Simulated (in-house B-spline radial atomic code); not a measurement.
Successive ionisation energies of bohrium; each step leads to the configuration of the next row (after the last: [Xe] 4f14 5d6). NIST's values go from ground level to ground level; the uncertainty of those that are theory runs from under 0.1 % in few-electron ions to several per cent in heavy many-electron ones. Computed with an all-electron radial atomic-structure program (B-spline basis): non-relativistic Hartree-Fock, average of the configuration, point nuclei.

For ions that NIST doesn't list, the configuration is carried over from the isoelectronic series.

This level leaves out relativity, spin-orbit splitting included, which matters for heavy ions.

```tsv
ion	configuration	ionisation energy (eV)	tabulated value (eV)	computed minus tabulated (eV)	highest orbital	largest mean radius (bohr)
Bh28+	[Xe] 4f14 5d10 5f1	729.5	-	-	5f	0.63514
Bh29+	[Xe] 4f14 5d10	946.7	934	12.7	5d	0.59603
Bh30+	[Xe] 4f14 5d9	?	?	?	?	?
Bh31+	[Xe] 4f14 5d8	?	?	?	?	?
Bh32+	[Xe] 4f14 5d7	1061.2	1049	12.2	5d	0.58419
```

Q: Fill in the row of Bh30+.

A: ionisation energy (eV): 984.5; tabulated value (eV): 969; computed minus tabulated (eV): 15.5; highest orbital: 5d; largest mean radius (bohr): 0.59179.

Q: Fill in the row of Bh31+.

A: ionisation energy (eV): 1022.7; tabulated value (eV): 1008; computed minus tabulated (eV): 14.7; highest orbital: 5d; largest mean radius (bohr): 0.58796.

Cost: 6 timed runs behind this took 0.07 to 0.32 s of wall time each (median 0.09 s), on one thread (processor not recorded).
